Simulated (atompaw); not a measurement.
What the settings do to the PAW (atompaw) potential of Cr (Z = 24)

Base potential:

- Element: chromium (Cr)
- Generator: atompaw 4.2.0.5
- Type: PAW
- Functional: PBEsol
- Relativity: scalar-relativistic
- Frozen core: [Ne]
- Valence charge: 14
- Reference configuration: 3s2 3p6 3d4 4s2 4p0
- Partial waves: 3s (bound): rc 1.20 bohr; 4s (bound): rc 1.40 bohr; 3p (bound): rc 1.05 bohr; 4p (bound, empty): rc 1.75 bohr; 3d (bound): rc 1.65 bohr; 3d channel at 1.55 Ry: rc 1.65 bohr
- Local potential: ultrasoft scheme with l = 3 at 0 Ry, radius 1.75 bohr
- Core correction: smooth core density matched at 1.15 bohr
- Augmentation charge: sinc compensation charge, radius 1.50 bohr; PAW radius 1.75 bohr; waves and projectors: modrrkj vanderbiltortho

Cutoffs, loose and tight: the cutoffs (Ry, on a coarse ladder) from which the occupation-weighted sum of valence levels, in a spherical-Bessel basis at the reference potential, stays within 10 and 1 mRy of its value at 400 Ry. They see the waves, projectors and local potential, not the compensation charge or the core. A dash means not determined.

| change | outcome | cutoff, loose | cutoff, tight | bound ghosts |
| --- | --- | --- | --- | --- |
| base | generated | 55 Ry | 100 Ry | none |
| core [Ar], valence charge 6; reference 3d5 4s0.75 4p0.25; waves now 4s (bound): rc 3.00 bohr; 4s channel at 0.25 Ry: rc 3.00 bohr; 4p (bound): rc 3.00 bohr; 4p channel at 0.7 Ry: rc 3.00 bohr; 3d (bound): rc 1.70 bohr; 3d channel at 0.1 Ry: rc 1.70 bohr; local potential ultrasoft scheme with l = 3 at 0 Ry, radius 2.65 bohr; core correction smooth core density matched at 1.65 bohr; augmentation sinc compensation charge, radius 2.85 bohr; PAW radius 3.00 bohr; waves and projectors: modrrkj vanderbiltortho | failed: atompaw: The overlap operator has at least one negative eigenvalue! | – | – | – |
| augmentation sinc compensation charge, radius 1.50 bohr; PAW radius 1.75 bohr; waves and projectors: custom rrkj gramschmidtortho | failed: atompaw: The overlap operator has at least one negative eigenvalue! | – | – | – |
| core correction smooth core density matched at 1.68 bohr | generated | 55 Ry | 100 Ry | none |
| local potential ultrasoft scheme with l = 3 at 0 Ry, radius 0.92 bohr | generated | 55 Ry | 100 Ry | none |
| wave 4p (bound): rc 1.75 bohr becomes 4p (bound): rc 1.06 bohr | failed: atompaw: The overlap operator has at least one negative eigenvalue! | – | – | – |
| local potential vpsmatchnc scheme with l = 3 at 0 Ry, radius 1.75 bohr | generated | 55 Ry | 100 Ry | none |
| reference 3s2 3p6 3d5 4s1 4p0 | generated | 55 Ry | 100 Ry | none |
| wave 3s (bound): rc 1.20 bohr becomes 3s (bound): rc 1.00 bohr | generated | 55 Ry | 100 Ry | none |

Task: What comes out with this change to the base: all radii scaled by about 0.92 (s 1.10, p 0.96, d 1.52 bohr); local potential ultrasoft scheme with l = 3 at 0 Ry, radius 1.60 bohr; augmentation sinc compensation charge, radius 1.38 bohr; PAW radius 1.60 bohr; waves and projectors: modrrkj vanderbiltortho; core correction smooth core density matched at 1.06 bohr?

Result: outcome: generated; cutoff, loose: 60 Ry; cutoff, tight: 100 Ry; bound ghosts: none.

Run times: 10 timed runs behind this (3 unconverged or failed) lasted 3.9 to 6.4 s of wall time each (median 4.4 s), on one thread (processor not recorded).
